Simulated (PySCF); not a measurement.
Po⁸³⁺: ionisation energy

Po⁸³⁺ 1s1 (2S) → Po⁸⁴⁺ (bare nucleus), as a difference of total energies. Calculation: PySCF 2.14, in an even-tempered Gaussian basis (16 s from 280 bohr⁻², ratio 2.2; 7 p from 420 bohr⁻², ratio 2.4; 4 d from 1300 bohr⁻², ratio 2.4; 3 f from 1900 bohr⁻², ratio 2.4; 3 g from 2800 bohr⁻², ratio 2.4); the spin-free X2C one-electron Hamiltonian (Gaussian nucleus). The calculations carry no spin-orbit coupling.

```json
{"method": "UHF", "ionisation energy (eV)": "107176.6"}
{"method": "LDA", "ionisation energy (eV)": "107063.9"}
{"method": "PBE", "ionisation energy (eV)": "107191.0"}
{"method": "PBE0", "ionisation energy (eV)": "107187.4"}
{"method": "r2SCAN", "ionisation energy (eV)": "107192.6"}
{"method": "B97-3", "ionisation energy (eV)": "107191.8"}
{"method": "PBEsol", "ionisation energy (eV)": "107145.0"}
```

For one electron Hartree-Fock is exact for this Hamiltonian up to the basis; QED and nuclear recoil make up the gap, and the density functionals add self-interaction.

For comparison: 106983.4 ± 0.5 eV (theoretical estimate listed by NIST; NIST Atomic Spectra Database, ionization energies).
